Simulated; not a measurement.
Polarisabilities and homonuclear dispersion coefficients (atomic units). Calculated with a radial shooting solver on a logarithmic mesh with Libxc functionals: scalar-relativistic Kohn-Sham, LDA (Slater exchange, VWN5 correlation), spin-polarised, spherical densities, finite nucleus; open shells are filled with parallel spins first (spin-orbit coupling, left out, can overturn this in heavy ions); Fermi nuclear charge, rms radius of each element as measured or else 0.836 A^(1/3) + 0.57 fm. Response by self-consistent Sternheimer equations with the Hartree and adiabatic LDA kernel, the relativistic mass of each level held fixed and spin-orbit coupling left out. For heavy and open-shell atoms this level of theory can miss by tens of per cent. "Uncoupled" leaves out the induced potential. Quadrupole and octupole values are given only where no p, d or f shell is open.

species      configuration  alpha1 (bohr^3)  alpha1, uncoupled  alpha2 (bohr^5)  alpha3 (bohr^7)     C6     C8  recommended alpha1
Gd+       [Xe] 4f7 5d1 6s1            63.85              95.38                -                -  581.2      -                   -
Md+          [Rn] 5f13 7s1            43.30              69.86                -                -  363.0      -                   -
Fm           [Rn] 5f12 7s2            109.2              194.1                -                -   1503      -          113 +/- 20
Zn+          [Ar] 3d10 4s1            16.02              22.87            66.10            589.8  66.93   1633                   -
Ni2+              [Ar] 3d8            3.519              4.438                -                -  9.932      -                   -
Rf       [Rn] 5f14 6d2 7s2            101.2              203.6                -                -   1222      -          112 +/- 10
Cl+           [Ne] 3s2 3p4            8.837              13.97                -                -  41.88      -                   -
Mg                [Ne] 3s2            70.99              121.3            862.8            16580  618.1  43330        71.2 +/- 0.4

Recommended values: Schwerdtfeger and Nagle, table of static dipole polarisabilities (2023 update), measured or computed.

Run times: 8 timed runs behind this took 0.37 to 4.4 s of wall time each (median 1.5 s), on one thread (processor not recorded).
